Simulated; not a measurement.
A geometry optimisation was started from the structure below. ZrBr3 (intended: SMILES [Br][Zr]([Br])[Br]), every atom displaced at random, sigma 0.20 A.

```xyz
4

Zr    -0.6443     0.2974     0.9604
Br    -1.7145    -1.5154    -0.6215
Br     0.1455     1.7721    -1.1353
Br     2.2133    -0.5541     0.7963
```
Charge 0, spin multiplicity 2.

### Question
Describe the outcome of relaxing it with PBE0/def2-TZVP with def2 ECPs, unrestricted.

### Answer
After 9 energy evaluations the energy has fallen by 2.58 eV and the intended bonds are there. The end point (D3h): minimum.

Final geometry:
```xyz
4

Zr    -0.0002     0.0001     0.0003
Br    -1.8912    -1.5829    -0.2550
Br    -0.1284     2.2586    -1.0146
Br     2.0197    -0.6758     1.2693
```

At the end point <S²> = 0.75. Spin–orbit coupling is left out, which matters for heavy atoms. The multiplicity was held at 2; other spin states were not compared, and one may lie lower. Bonds are judged by distance (1.2 times the sum of covalent radii, 1.32 for bridging hydrogen, 1.5 where pieces are held stiffly; atoms across a flat four-ring of two O, N, S or halogen bridges, and doubly bridged s-block atoms, are not joined).
